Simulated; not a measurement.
**Nudged elastic band run: CH2BFS**

Input file:

```yaml
crystal:
  periodic: [false, false, false]
  atoms:
    - { symbol: F, position_ang: [-1.201783, 0.639225, -1.303726] }
    - { symbol: B, position_ang: [-0.139088, 0.59774, -0.524984] }
    - { symbol: C, position_ang: [0.062422, -0.596376, 0.468936] }
    - { symbol: S, position_ang: [1.346066, -0.726618, 1.473317] }
    - { symbol: H, position_ang: [0.654063, 1.472313, -0.589323] }
    - { symbol: H, position_ang: [-0.721681, -1.386294, 0.475781] }
basis:
  gaussian: { orbitals: STO-3G }
hamiltonian:
  xc: r2scan
  dispersion: d4
neb:
  order_check: false
  images: 7
  f_tol: 0.05
  max_iterations: 60
  initial_path: idpp
  final_atoms:
    - { symbol: F, position_ang: [0.68452205, 1.51478851, -0.70328159] }
    - { symbol: B, position_ang: [-0.21051251, 0.56126912, -0.5475526] }
    - { symbol: C, position_ang: [0.05999349, -0.59589519, 0.47667993] }
    - { symbol: S, position_ang: [1.40027429, -0.70789097, 1.40910108] }
    - { symbol: H, position_ang: [-1.20455601, 0.60174845, -1.18781146] }
    - { symbol: H, position_ang: [-0.72972231, -1.37402991, 0.55286563] }
```

Launched with:

```bash
$ dft run input.yaml --threads 1 --pin off --max-ram 2048MiB --backend cpu --events-out ev --progress --plain --runs-dir out
```

Output, in part (warnings, iteration lines, the closing report on the highest movable image, with atoms numbered from 0):

```
NEB end point (image 0): max|allowed force component| = 1.870e-3 eV/Å (the criterion of neb.relax_end_points is 1.000e-2)
NEB end point (image 8): max|allowed force component| = 1.451e-2 eV/Å (the criterion of neb.relax_end_points is 1.000e-2)
NEB iter   1: max|band force component| = 8.990e-1 eV/Å  barrier→ = 0.1850 eV  barrier← = 0.1726 eV  Δτ_max = 0.1894 Å  (230 SCF iters)
NEB iter   2: max|band force component| = 1.077e0 eV/Å  barrier→ = 0.2255 eV  barrier← = 0.2131 eV  Δτ_max = 0.1027 Å  (195 SCF iters)
NEB iter   3: max|band force component| = 5.328e-1 eV/Å  barrier→ = 0.1182 eV  barrier← = 0.1058 eV  Δτ_max = 0.0437 Å  (184 SCF iters)
NEB iter   4: max|band force component| = 2.955e-1 eV/Å  barrier→ = 0.1098 eV  barrier← = 0.0974 eV  CI = image 4  Δτ_max = 0.0555 Å  (181 SCF iters)
NEB iter   5: max|band force component| = 1.868e-1 eV/Å  barrier→ = 0.1040 eV  barrier← = 0.0915 eV  CI = image 4  Δτ_max = 0.0692 Å  (179 SCF iters)
NEB iter   6: max|band force component| = 1.638e-1 eV/Å  barrier→ = 0.0912 eV  barrier← = 0.0788 eV  CI = image 4  Δτ_max = 0.1233 Å  (170 SCF iters)
NEB iter   7: max|band force component| = 1.872e-1 eV/Å  barrier→ = 0.0872 eV  barrier← = 0.0747 eV  CI = image 5  Δτ_max = 0.2000 Å  (176 SCF iters)
NEB iter   8: max|band force component| = 1.559e-1 eV/Å  barrier→ = 0.0893 eV  barrier← = 0.0769 eV  CI = image 5  Δτ_max = 0.1018 Å  (186 SCF iters)
NEB iter   9: max|band force component| = 3.730e-1 eV/Å  barrier→ = 0.0910 eV  barrier← = 0.0786 eV  CI = image 5  Δτ_max = 0.0503 Å  (181 SCF iters)
NEB iter  10: max|band force component| = 1.121e-1 eV/Å  barrier→ = 0.0886 eV  barrier← = 0.0762 eV  CI = image 5  Δτ_max = 0.0267 Å  (185 SCF iters)
NEB iter  11: max|band force component| = 6.280e-2 eV/Å  barrier→ = 0.0882 eV  barrier← = 0.0757 eV  CI = image 5  Δτ_max = 0.0082 Å  (176 SCF iters)
NEB iter  12: max|band force component| = 3.748e-2 eV/Å  barrier→ = 0.0881 eV  barrier← = 0.0757 eV  CI = image 5  Δτ_max = 0.0000 Å  (335 SCF iters)
Total energy: -15115.47892724 eV, -555.4836049366 hartree
Atom 0 at    -0.460133     0.430704    -1.720113 Å, force     0.004437     0.001037     0.021672 eV/Å
Atom 1 at    -0.199985     0.622114    -0.441729 Å, force    -0.005173    -0.009793    -0.013267 eV/Å
Atom 2 at    -0.028135    -0.583703     0.541614 Å, force     0.007076     0.000179    -0.020389 eV/Å
Atom 3 at     1.354491    -1.410000     0.277477 Å, force    -0.002232     0.000519     0.002967 eV/Å
Atom 4 at     0.023326     1.725737    -0.068466 Å, force     0.000100     0.006369     0.001194 eV/Å
Atom 5 at    -0.689565    -0.784861     1.411219 Å, force    -0.004208     0.001688     0.007821 eV/Å
Dipole moment:    -0.096058    -0.021853     0.016533 e Å
```

The run converged. The profile has 2 maxima (images 3, 5) with wells between them (image 4): this band takes more than one step, which may be the mechanism or a detour left from its start path. A vibrational analysis at the climbing image gives one clearly imaginary mode, 155i cm⁻¹: a first-order saddle point. Limits of this set-up: minimal basis.

Final band (atoms are numbered from 1 in the order of the input):

| image | path coordinate (Å) | energy (kJ/mol) | dihedral F1–B2–C3–S4 (°) |
| --- | --- | --- | --- |
| 0 | 0.00 | 0.0 | -180 |
| 1 | 0.50 | 2.0 | 152 |
| 2 | 1.00 | 6.2 | 125 |
| 3 | 1.49 | 7.1 | 103 |
| 4 | 1.99 | 4.9 | 88 |
| 5 | 2.49 | 8.5 | 71 |
| 6 | 2.96 | 6.0 | 50 |
| 7 | 3.44 | 2.6 | 26 |
| 8 | 3.91 | 1.2 | 1 |

The run took 2.5 min on 1 thread of Arm Neoverse V1, with other jobs on the host, peak memory 0.1 GiB.
